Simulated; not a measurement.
`FC1([SiH3])N[SiH2]1` + `NB(O)O` → `NB(O)O[SiH3]` + `FC1N[SiH2]1`  (ligand exchange at the Si–C bond)

Isolated molecules relaxed with PBE0-D4/def2-TZVP; ΔE leaves out vibrations. CCSD(T)/CBS is the MP2 limit (def2-TZVPP, def2-QZVPP) plus CCSD(T) − MP2 in def2-TZVPP, frozen cores. This one scheme is used for every species. DFT in def2-TZVPP. One conformer a species, not always the lowest.

**Question.** Is it downhill or uphill in electronic energy at CCSD(T)/CBS, and by how much? (An estimate is asked.)

**Answer.** The program gave: Downhill: ΔE = -1.01 eV.

**Question.** What do these levels give: ωB97X-V, r2SCAN, HF/def2-TZVPP, CCSD/def2-TZVPP, CCSD(T)/def2-TZVPP, HF/CBS(def2)? (An estimate is asked.)

**Answer.** The program gave: ωB97X-V -1.02, r2SCAN -0.99, HF/def2-TZVPP -1.30, CCSD/def2-TZVPP -1.08, CCSD(T)/def2-TZVPP -1.03, HF/CBS(def2) -1.32 eV.

Largest T1 diagnostic among the species: 0.014.

The D4 term adds +0.04 eV with B3LYP and +0.02 eV with PBE0; it sums over pairs of atoms, weighted by their polarisabilities, and B3LYP, whose exchange is more repulsive, gets the larger term. In def2-TZVPP, CCSD(T) changes the Hartree–Fock value by +0.27 eV (the triples alone add +0.05 eV) and MP2 changes it by +0.26 eV. From PBE to PBE0 (25 % exact exchange), in def2-TZVPP and without D4, ΔE moves by −0.08 eV.

B3LYP here is the variant with VWN-RPA as its local correlation; programs differ in this.

Wall-clock times of runs on species here (8 to 11 atoms): PBE0-D4/def2-TZVPP single point (4 runs), 2.5 to 4.2 s each; PBE0-D4/def2-TZVP vibrational analysis (3 runs), 98 s to 2.7 min each. They ran on 2 to 4 threads of Arm Neoverse V1 or Intel Xeon Platinum 8375C (where recorded). Some hosts were shared, so the times are rough. The program was a development build.
